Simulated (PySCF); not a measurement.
**Ionisation energy of At by level of theory**

At [Xe] 4f14 5d10 6s2 6p5 (2P) → At⁺ [Xe] 4f14 5d10 6s2 6p4 (3P), as a difference of total energies. Computed with PySCF 2.14 in x2c-TZVPPall, with scalar relativity by spin-free X2C-1e. Correlated levels: valence: [Xe] 4f14 5d10 frozen; valence and next inner shell: [Kr] 4d10 4f14 frozen. The calculations carry no spin-orbit coupling.

Task: Order these methods by the ionisation energy they give, lowest first.
A. LDA
B. PBE
C. CAM-B3LYP
D. MP2 (valence)

Result: D (9.666 eV), B (9.960 eV), C (10.092 eV), A (10.285 eV).

Spin-orbit coupling is strong in these open shells (close to jj coupling). The scalar numbers leave it out and a first-order estimate fails, so it can dominate the gap to the real levels.

Errors of the correlated levels include the incompleteness of this basis and the frozen core.

For comparison: 9.318 eV (measured; NIST Atomic Spectra Database, ionization energies).
